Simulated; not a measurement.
The numbers below are computed, except where a source is named.
Q: These are the eigenvalues of the occupied orbitals of an atom or ion with whole-number occupations (eV). Code: a radial shooting solver on a logarithmic mesh with Libxc functionals. Model: non-relativistic Kohn-Sham, LDA (Slater exchange, Perdew-Wang correlation), spin-unpolarised, spherical densities, point nucleus.

1s: -111295.6
2s: -22638.91
2p: -22073.15
3s: -8439.663
3p: -8173.980
3d: -7689.758
4s: -4337.299
4p: -4216.965

Which element is it, and in what charge state? The configuration may be excited.

A: Z = 95, americium, charge +64: Am64+ in [Ar] 3d10 4s2 4p1. The list shows which subshells hold electrons but not how many an open one holds; the 1s level, -4090 hartree, gives Z - s = 90.4 by -(Z - s)^2/2, which with screening narrows Z to a few neighbours, and the depths of the outer levels then fix element, charge and occupations together.

The calculation behind this took 0.06 s of wall time on one thread (processor not recorded).
